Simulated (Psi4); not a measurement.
C2H5Si, charge +1, singlet, geometry from GFN2-xTB (a state made from the parent by changing its charge); PBE0/aug-cc-pVDZ in Psi4 1.11.

Here is a job for Psi4.
```
memory 2 GB

molecule {
1 1
  C     1.81682195   -0.10454548    0.18698269
  Si    0.09157273   -0.00740598    0.00564795
  C    -1.75334357    0.10492097   -0.17445794
  H     2.28077069   -0.81557719    0.85973539
  H     2.48707962    0.52866294   -0.38161051
  H    -2.06899649    1.14429443   -0.33153157
  H    -2.10498145   -0.49009214   -1.02813856
  H    -2.25676100   -0.26585735    0.72732560
}

set basis aug-cc-pvdz

energy('pbe0')
print_variables()
```

Question: Write the output that Psi4 gives for this input, abridged.

Answer: 
```
   => Loading Basis Set <=

    Name: AUG-CC-PVDZ
    Role: ORBITAL
    Keyword: BASIS

         ---------------------------------------------------------
                                   SCF
               by Justin Turney, Rob Parrish, Andy Simmonett
                          and Daniel G. A. Smith
                              RKS Reference
         ---------------------------------------------------------

  ==> Geometry <==

    Molecular point group: c1
    Full point group: C1

    Geometry (in Angstrom), charge = 1, multiplicity = 1:

       Center              X                  Y                   Z               Mass
    ------------   -----------------  -----------------  -----------------  -----------------
         C            1.787921960196    -0.102783409724     0.184301289694    12.000000000000
         SI           0.062672740196    -0.005643909724     0.002966549694    27.976926534650
         C           -1.782243559804     0.106683040276    -0.177139340306    12.000000000000
         H            2.251870700196    -0.813815119724     0.857053989694     1.007825032230
         H            2.458179630196     0.530425010276    -0.384291910306     1.007825032230
         H           -2.097896479804     1.146056500276    -0.334212970306     1.007825032230
         H           -2.133881439804    -0.488330069724    -1.030819960306     1.007825032230
         H           -2.285660989804    -0.264095279724     0.724644199694     1.007825032230

  Running in c1 symmetry.

  Rotational constants: A =      3.44976  B =      0.16052  C =      0.15796 [cm^-1]
  Rotational constants: A = 103421.19193  B =   4812.23931  C =   4735.58785 [MHz]
  Nuclear repulsion =   89.962011768130125

  Charge       = 1
  Multiplicity = 1
  Electrons    = 30
  Nalpha       = 15
  Nbeta        = 15

  ==> Algorithm <==

  SCF Algorithm Type is DF.
  DIIS enabled.
  MOM disabled.
  Fractional occupation disabled.
  Guess Type is SAD.
  Energy threshold   = 1.00e-06
  Density threshold  = 1.00e-06
  Integral threshold = 1.00e-12

  ==> Primary Basis <==

  Basis Set: AUG-CC-PVDZ
    Blend: AUG-CC-PVDZ
    Number of shells: 54
    Number of basis functions: 118
    Number of Cartesian functions: 124
    Spherical Harmonics?: true
    Max angular momentum: 2

  ==> DFT Potential <==

   => LibXC <=

    Version 7.1.2
    S. Lehtola, C. Steigemann, M. J. T. Oliveira, and M. A. L. Marques,  SoftwareX 7, 1–5 (2018) (10.1016/j.softx.2017.11.002)

   => Composite Functional: PBE0 <=

    PBE0 Hyb-GGA Exchange-Correlation Functional

    C. Adamo and V. Barone,  J. Chem. Phys. 110, 6158 (1999) (10.1063/1.478522)
    M. Ernzerhof and G. E. Scuseria,  J. Chem. Phys. 110, 5029 (1999) (10.1063/1.478401)

    Deriv               =              1
    GGA                 =           TRUE
    Meta                =          FALSE

    Exchange Hybrid     =           TRUE
    MP2 Hybrid          =          FALSE

   => Exchange Functionals <=

    0.7500   Perdew, Burke & Ernzerhof

   => Exact (HF) Exchange <=

    0.2500               HF

   => Correlation Functionals <=

    1.0000   Perdew, Burke & Ernzerhof

   => LibXC Density Thresholds  <==

    XC_HYB_GGA_XC_PBEH:  1.00E-15

   => Molecular Quadrature <=

    Radial Scheme          =       TREUTLER
    Pruning Scheme         =           NONE
    Nuclear Scheme         =       TREUTLER

    Blocking Scheme        =         OCTREE
    BS radius alpha        =              1
    Pruning alpha          =              1
    Radial Points          =             75
    Spherical Points       =            302
    Total Points           =         174893
    Total Blocks           =           1348
    Max Points             =            256
    Max Functions          =            118
    Weights Tolerance      =       1.00E-15

   => Loading Basis Set <=

    Name: (AUG-CC-PVDZ AUX)
    Role: JKFIT
    Keyword: DF_BASIS_SCF

  ==> Integral Setup <==

  SCF_SUBTYPE=INCORE selected. In-core MEM_DF algorithm will be used.
  Using in-core AOs.

  ==> MemDFJK: Density-Fitted J/K Matrices <==

    J tasked:                   Yes
    K tasked:                   Yes
    wK tasked:                   No
    Algorithm:                 Core
    Schwarz Cutoff:           1E-12
    Mask sparsity (%):       0.2585
    Fitting Condition:        1E-10

   => Auxiliary Basis Set <=

  Basis Set: (AUG-CC-PVDZ AUX)
    Blend: AUG-CC-PVDZ-JKFIT
    Number of shells: 156
    Number of basis functions: 460
    Number of Cartesian functions: 527
    Spherical Harmonics?: true
    Max angular momentum: 3

  Minimum eigenvalue in the overlap matrix is 3.0384631753E-04.
  Reciprocal condition number of the overlap matrix is 3.1761937193E-05.
    Using symmetric orthogonalization.

  ==> Pre-Iterations <==

  SCF Guess: Superposition of Atomic Densities via on-the-fly atomic UHF (no occupation information).

   -------------------------
    Irrep   Nso     Nmo
   -------------------------
     A        118     118
   -------------------------
    Total     118     118
   -------------------------

  ==> Iterations <==

                           Total Energy        Delta E     RMS |[F,P]|

   @DF-RKS iter SAD:  -367.68071777410159   -3.67681e+02   0.00000e+00
   @DF-RKS iter   1:  -367.58432148326671    9.63963e-02   8.18628e-03 ADIIS/DIIS
   @DF-RKS iter   2:  -366.54423564180701    1.04009e+00   1.18761e-02 ADIIS/DIIS
   @DF-RKS iter   3:  -368.01359788694748   -1.46936e+00   3.07063e-03 ADIIS/DIIS
   @DF-RKS iter   4:  -368.09527279354984   -8.16749e-02   1.59122e-03 ADIIS/DIIS
   @DF-RKS iter   5:  -368.11432662717050   -1.90538e-02   3.23253e-04 ADIIS/DIIS
   @DF-RKS iter   6:  -368.11524097338980   -9.14346e-04   1.46270e-04 ADIIS/DIIS
   @DF-RKS iter   7:  -368.11543885288182   -1.97879e-04   2.90077e-05 DIIS
   @DF-RKS iter   8:  -368.11544638168226   -7.52880e-06   2.89950e-06 DIIS
   @DF-RKS iter   9:  -368.11544645955087   -7.78686e-08   2.30235e-07 DIIS
  Energy and wave function converged.

  ==> Post-Iterations <==

   Electrons on quadrature grid:
      Ntotal   =   29.9999969842 ; deviation = -3.016e-06

    Orbital Energies [Eh]
    ---------------------

    Doubly Occupied:

       1A    -66.572575     2A    -10.483622     3A    -10.464755
       4A     -5.635930     5A     -3.976033     6A     -3.968084
       7A     -3.963888     8A     -0.973880     9A     -0.912939
      10A     -0.712957    11A     -0.660377    12A     -0.656678
      13A     -0.642995    14A     -0.606235    15A     -0.459413

    Virtual:

      16A     -0.313811    17A     -0.265797    18A     -0.251914
      19A     -0.131358    20A     -0.113717    21A     -0.107221
      22A     -0.103823    23A     -0.092955    24A     -0.088625
      25A     -0.078275    26A     -0.072069    27A     -0.059626
      28A     -0.041263    29A     -0.026955    30A     -0.024015
      31A     -0.017627    32A     -0.006506    33A     -0.000324
      34A      0.000837    35A      0.002300    36A      0.010337
      37A      0.013525    38A      0.026135    39A      0.030291
      40A      0.036694    41A      0.060015    42A      0.085177
      43A      0.114631    44A      0.134076    45A      0.144742
      46A      0.150121    47A      0.153654    48A      0.181169
      49A      0.186074    50A      0.193718    51A      0.218224
      52A      0.227356    53A      0.228674    54A      0.236883
      55A      0.242213    56A      0.242935    57A      0.263439
      58A      0.273338    59A      0.278975    60A      0.286080
      61A      0.294521    62A      0.305449    63A      0.319629
      64A      0.321791    65A      0.341954    66A      0.353651
      67A      0.396897    68A      0.417966    69A      0.423094
      70A      0.431506    71A      0.441113    72A      0.457857
      73A      0.476799    74A      0.488050    75A      0.503214
      76A      0.522307    77A      0.609270    78A      0.616736
      79A      0.631182    80A      0.670393    81A      0.678846
      82A      0.712715    83A      0.767449    84A      0.802483
      85A      0.808413    86A      0.826596    87A      0.948655
      88A      1.014287    89A      1.031222    90A      1.148585
      91A      1.172486    92A      1.202733    93A      1.279647
      94A      1.314578    95A      1.330291    96A      1.379145
      97A      1.413094    98A      1.511028    99A      1.592521
     100A      1.605203   101A      1.613893   102A      1.615821
     103A      1.696348   104A      1.696741   105A      1.715145
     106A      1.724926   107A      1.767654   108A      1.800340
     109A      1.884262   110A      1.918380   111A      2.034804
     112A      2.055440   113A      2.101599   114A      2.294717
     115A      2.355116   116A      2.384352   117A      2.386259
     118A      2.400851

    Final Occupation by Irrep:
              A
    DOCC [    15 ]
    NA   [    15 ]
    NB   [    15 ]

  @DF-RKS Final Energy:  -368.11544645955087

   => Energetics <=

    Nuclear Repulsion Energy =             89.9620117681301252
    One-Electron Energy =                -677.0031080459007171
    Two-Electron Energy =                 243.9250671527918541
    DFT Exchange-Correlation Energy =     -24.9994173345720903
    Empirical Dispersion Energy =           0.0000000000000000
    VV10 Nonlocal Energy =                  0.0000000000000000
    Total Energy =                       -368.1154464595509239

Computation Completed

Properties will be evaluated at   0.000000,   0.000000,   0.000000 [a0]

Properties computed using the SCF density matrix

 Multipole Moments:

 ------------------------------------------------------------------------------------
     Multipole            Electronic (a.u.)      Nuclear  (a.u.)        Total (a.u.)
 ------------------------------------------------------------------------------------

 L = 1.  Multiply by 2.5417464519 to convert [e a0] to [Debye]
 Dipole X            :          1.0024747           -1.6930053           -0.6905305
 Dipole Y            :         -0.0613472            0.1032246            0.0418774
 Dipole Z            :          0.0902996           -0.1570802           -0.0667806
 Magnitude           :                                                    0.6950150

 ------------------------------------------------------------------------------------

  Variable Map:
  ----------------------------------------------------------------------------
  "CURRENT ENERGY"              =>    -368.115446459551
  "CURRENT REFERENCE ENERGY"    =>    -368.115446459551
  "DD SOLVATION ENERGY"         =>       0.000000000000
  "DFT FUNCTIONAL TOTAL ENERGY" =>    -368.115446459551
  "DFT TOTAL ENERGY"            =>    -368.115446459551
  "DFT VV10 ENERGY"             =>       0.000000000000
  "DFT XC ENERGY"               =>     -24.999417334572
  "GRID ELECTRONS ALPHA"        =>      14.999998492104
  "GRID ELECTRONS BETA"         =>      14.999998492104
  "GRID ELECTRONS TOTAL"        =>      29.999996984207
  "NUCLEAR REPULSION ENERGY"    =>      89.962011768130
  "ONE-ELECTRON ENERGY"         =>    -677.003108045901
  "PCM POLARIZATION ENERGY"     =>       0.000000000000
  "PE ENERGY"                   =>       0.000000000000
  "SCF ITERATION ENERGY"        =>    -368.115446459551
  "SCF ITERATIONS"              =>       9.000000000000
  "SCF TOTAL ENERGY"            =>    -368.115446459551
  "TWO-ELECTRON ENERGY"         =>     243.925067152792
  "XC GRID RADIAL POINTS"       =>      75.000000000000
  "XC GRID SPHERICAL POINTS"    =>     302.000000000000
  "XC GRID TOTAL POINTS"        =>  174893.000000000000

  Array Variable Map:
  ----------------------------------------------------------------------------
  "CURRENT DIPOLE"              =>      -0.690530535533 ... -0.066780565994 1 by 3
  "SCF DIPOLE"                  =>      -0.690530535533 ... -0.066780565994 1 by 3
  "SCF TOTAL ENERGIES"          =>    -367.680717774102 ... -368.115446459551 1 by 10
```
